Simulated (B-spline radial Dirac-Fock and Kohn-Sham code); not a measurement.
Core and valence levels of Hs³⁴⁺

System: Hs³⁴⁺ in the configuration [Xe] 4f14 5d6 (predicted ground configuration); nuclear rms radius 5.9666 fm (A = 269).

Method: relaxed Dirac-Fock hole states (ΔSCF) with Breit and QED corrections and a finite nucleus. Computed with an atomic code on a B-spline grid. Electron correlation is not included. Energies are counted from the vacuum level.

All terms are in eV, carry their sign (relaxation lowers the binding energy) and add up to the binding energy; ⟨r⟩ is the mean radius of the orbital in the initial state.

| subshell | −ε (Koopmans) | relaxation | Breit | QED | binding energy | ⟨r⟩ (bohr) |
| --- | --- | --- | --- | --- | --- | --- |
| 1s | 175547.3 | -107.05 | -858.48 | -460.74 | 174121.1 | 0.011 |
| 2s | 36115.3 | -56.79 | -117.84 | -85.52 | 35855.2 | 0.043 |
| 2p1/2 | 35073.0 | -64.30 | -196.01 | -15.23 | 34797.5 | 0.034 |
| 2p3/2 | 26234.7 | -53.66 | -88.45 | -12.63 | 26080.0 | 0.047 |
| 3s | 10449.1 | -26.97 | -25.51 | -19.61 | 10377.0 | 0.114 |
| 3p1/2 | 9961.9 | -29.05 | -42.16 | -4.05 | 9886.7 | 0.106 |
| 3p3/2 | 7822.8 | -23.64 | -18.05 | -3.71 | 7777.4 | 0.128 |
| 3d3/2 | 7078.7 | -27.82 | -17.42 | 1.13 | 7034.6 | 0.109 |
| 3d5/2 | 6698.7 | -26.19 | -11.76 | 0.29 | 6661.0 | 0.116 |
| 4s | 3700.7 | -8.33 | -6.93 | -5.56 | 3679.8 | 0.243 |
| 4p1/2 | 3467.1 | -8.71 | -11.32 | -1.02 | 3446.0 | 0.239 |
| 4p3/2 | 2852.9 | -6.42 | -4.33 | -0.99 | 2841.2 | 0.279 |
| 4d3/2 | 2490.8 | -7.08 | -3.79 | 0.35 | 2480.3 | 0.271 |
| 4d5/2 | 2386.5 | -6.47 | -2.31 | 0.12 | 2377.8 | 0.281 |
| 4f5/2 | 1914.0 | -7.72 | -1.03 | 0.40 | 1905.7 | 0.260 |
| 4f7/2 | 1883.9 | -7.38 | -0.34 | 0.29 | 1876.4 | 0.265 |
| 5s | 1638.6 | -1.37 | -2.23 | -1.75 | 1633.2 | 0.471 |
| 5p1/2 | 1528.9 | -1.40 | -3.47 | -0.30 | 1523.7 | 0.477 |
| 5p3/2 | 1335.6 | -0.96 | -1.31 | -0.30 | 1333.0 | 0.539 |
| 5d | 1154.7 | -0.86 | -0.80 | 0.07 | 1153.1 | 0.572 |

For the deepest level, K (1s), the Breit terms make up -0.493 % of the binding energy, QED -0.265 % and orbital relaxation -0.061 %.

Spin-orbit splittings: 2p 8717.5 eV, 3p 2109.3 eV, 3d 373.6 eV, 4p 604.9 eV, 4d 102.5 eV, 4f 29.27 eV, 5p 190.7 eV.

Going to the tabulated ground configuration of the next ion removes an electron from O4,5 (5d), computed at 1153.1 eV. NIST lists 1140 ± 5 eV as the ionisation energy of this species (theoretical), -13.13 eV from the computed value. Where a p, d or f shell is open in either ion the computed value averages over both j values and all terms, while the table refers to the lowest levels; that difference holds spin-orbit splitting (largest in heavy or highly charged ions), term energies where several electrons share open shells, and correlation, and it can reach 10 % or more.
